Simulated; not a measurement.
Input (CCSD(T)/aug-cc-pV(D+d)Z): A basis named .json is the Basis Set Exchange file of that set.

Input:
```yaml
crystal:
  periodic: [false, false, false]
  atoms:
    - {symbol: Si, position_ang: [1.35693360, -0.00146745, -0.04150920]}
    - {symbol: Si, position_ang: [-1.05179259, 0.00113746, 0.03217480]}
    - {symbol: H, position_ang: [-1.43164850, 1.40291342, -0.25629229]}
    - {symbol: H, position_ang: [-1.38277417, -0.43938540, 1.40653663]}
    - {symbol: H, position_ang: [-1.45755147, -0.95890811, -1.01956274]}
basis:
  gaussian:
    orbitals: aug-cc-pV_D+d_Z.json
total_charge: 1
magnetization: {spin_polarized: false}
correlation: {method: ccsd_t, electrons: outside_noble_gas}
output: {forces: true}
```

End of the output:

```
WARN dft: RAYON_NUM_THREADS=1 ignored (pool sized by the plan → 1); use --threads N
Functional definition: HF
integrals: 0.10 GiB planned
945 factors; integrals over basis functions are off by at most 8.0e-4 eV
mean field: 0.24 GiB planned
mean field evaluation 1: about -15760.6143 eV, gradient 1.8e1 eV
mean field evaluation 2: about -15760.6136 eV, gradient 1.8e1 eV
mean field evaluation 4: about -15762.7428 eV, gradient 2.0e0 eV
mean field evaluation 8: about -15762.7895 eV, gradient 8.9e-5 eV
mean field evaluation 16: about -15762.7902 eV, gradient 9.3e-2 eV
mean field -15762.78951029 eV, -579.2718301008 hartree, gradient 2.6e-6 eV, S^2 0.000000; 0 other end points of the search recorded, 0 dependent functions left out; unrestricted orbitals would lower it
10 core orbitals not correlated
reference -15762.78951029 eV, -579.2718301008 hartree; 5, 5 occupied and 76, 76 virtual orbitals, 945 factors
densities: 0.38 GiB planned
second order -4.35216461 eV of doubles, -0.00000000 eV of singles
coupled cluster: 0.29 GiB planned
cycle   1  -5.22250541 eV  change   -8.7e-1 eV  update   8.5e-2
cycle   2  -5.60479378 eV  change   -3.8e-1 eV  update   3.6e-2
cycle   3  -5.63059061 eV  change   -2.6e-2 eV  update   1.2e-2
cycle   4  -5.62818474 eV  change    2.4e-3 eV  update   5.3e-3
cycle   5  -5.62799095 eV  change    1.9e-4 eV  update   2.1e-3
cycle   6  -5.62807439 eV  change   -8.3e-5 eV  update   8.8e-4
cycle   7  -5.62800559 eV  change    6.9e-5 eV  update   2.9e-4
cycle   8  -5.62813182 eV  change   -1.3e-4 eV  update   8.7e-5
cycle   9  -5.62815014 eV  change   -1.8e-5 eV  update   3.9e-5
cycle  10  -5.62813774 eV  change    1.2e-5 eV  update   1.8e-5
cycle  11  -5.62813784 eV  change   -9.4e-8 eV  update   6.9e-6
cycle  12  -5.62813818 eV  change   -3.4e-7 eV  update   2.1e-6
perturbative correction -0.15436487 eV, -0.0056728045 hartree
the calculation of the forces begins
Total energy: -15768.57201334 eV, -579.4843331684 hartree
Atom 0 at     1.356934    -0.001467    -0.041509 Å, force     0.219115    -0.000237    -0.006703 eV/Å
Atom 1 at    -1.051793     0.001137     0.032175 Å, force    -0.175278     0.000189     0.005362 eV/Å
Atom 2 at    -1.431649     1.402913    -0.256292 Å, force    -0.015252     0.117059    -0.024597 eV/Å
Atom 3 at    -1.382774    -0.439385     1.406537 Å, force    -0.011170    -0.036810     0.114283 eV/Å
Atom 4 at    -1.457551    -0.958908    -1.019563 Å, force    -0.017415    -0.080201    -0.088345 eV/Å
Dipole moment:     0.551696    -0.000597    -0.016877 e Å
```
